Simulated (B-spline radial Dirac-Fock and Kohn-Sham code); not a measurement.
# Run log: Rf

ΔSCF core binding energies without Breit or QED terms, calculated with a B-spline atomic structure program. Keys: rel is the Hamiltonian (dirac, or spin-free x2c and nr, where L3 and M5 stand for the whole 2p and 3d shells), method is hf or an exchange,correlation pair (spin-unpolarised, also for the hole states), nuc the nuclear model, radius_factor scales its radius, rmax is the box in bohr, h the logarithmic mesh step, order the B-spline order, points the quadrature points per cell, c_factor scales the speed of light, and damp, ndamp, maxit and tol steer the iteration. The run stops when the commutator error falls below 10·tol·max(1, Z/10), or the numerical noise floor, and the energy has settled to about 1e-8 Ha; the virial ratio is −V/T.

Input (task.json):

```json
{"items": [{"Z": 104, "q": 0, "cfg": [[1, 0, 2], [2, 0, 2], [2, 1, 6], [3, 0, 2], [3, 1, 6], [3, 2, 10], [4, 0, 2], [4, 1, 6], [4, 2, 10], [4, 3, 14], [5, 0, 2], [5, 1, 6], [5, 2, 10], [5, 3, 14], [6, 0, 2], [6, 1, 6], [6, 2, 2], [7, 0, 2]], "A": 267, "rrms": 5.9532, "do": "settings", "holes": ["K", "L3", "M5"],
  "settings": [{"rel": "dirac", "method": "hf", "nuc": "fermi", "radius_factor": 1.0, "rmax": 45.0, "h": 0.3, "order": 8, "points": 10, "c_factor": 1.0, "maxit": 60, "damp": 0.8, "ndamp": 3, "tol": 1e-08}]}]}
```

Command: `python xray2_run.py task.json out`

Ground-state iterations:

```
iter   energy (Ha)        error
   1   -38687.80174313  6.21e+00
   2   -38690.88342344  4.11e-01
   3   -38692.13599334  2.75e-01
   4   -38692.49676799  2.00e-01
   5   -38692.49596849  1.03e-01
   6   -38692.65045315  4.67e-02
   7   -38692.68555401  6.05e-03
   8   -38692.68629523  1.51e-04
   9   -38692.68629620  1.20e-04
  10   -38692.68629645  5.44e-06
  11   -38692.68629646  1.30e-06
  12   -38692.68629646  4.24e-07
```

The ground state converged in 12 iterations, with total energy -38692.68630 Ha, virial ratio 1.75450 and highest orbital energy -5.12 eV. ΔSCF binding energies: K (1s) 157948.7 eV, L3 (2p3/2) 22964.5 eV, M5 (3d5/2) 5029.9 eV.
